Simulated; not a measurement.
Values are calculated unless marked as measured or tabulated.
All-electron atom: K13+ in [He] 2s2 2p2. Level of theory: non-relativistic Kohn-Sham, exchange-only r2SCAN, spin-unpolarised, spherical densities, point nucleus; meta-GGA in the generalised Kohn-Sham scheme (a radial shooting solver on a logarithmic mesh with Libxc functionals).

Normalised radial functions P(r) = r R(r), r in bohr:

```
   r/bohr * 2p, o 3p (the largest magnitude, 1.74, reaches the edge; | marks zero, & curves that meet)
 0.004107                             &
 0.005138                             &
 0.006428                             &
 0.007978                             &
 0.009981                             &
  0.01249                             o*
   0.0155                             o*
  0.01939                             |&
  0.02426                             |o*
  0.03035                             |o *
  0.03766                             | o *
  0.04712                             |  o  *
  0.05895                             |   o   *
  0.07316                             |    o    *
  0.09153                             |      o      *
   0.1145                             |        o        *
   0.1421                             |          o          *
   0.1778                             |          o             *
   0.2224                             |          o               *
   0.2761                             |       o                  *
   0.3454                             |  o                    *
   0.4321                        o    |                  *
   0.5363                 o           |            *
   0.6709            o                |      *
   0.8394           o                 |  *
    1.042              o              |*
    1.303                   o         *
     1.63                         o   *
    2.024                            o*
    2.532                             &
```

2p: eigenvalue -743.02 eV, 0 radial nodes, <r> = 0.310 bohr, 90 % of the charge inside 0.501 bohr. 3p (empty): eigenvalue -284.60 eV, 1 radial node at r = 0.377 bohr, <r> = 0.851 bohr, 90 % of the charge inside 1.26 bohr.

The calculation behind this needed 0.03 s of wall time on one thread (processor not recorded).
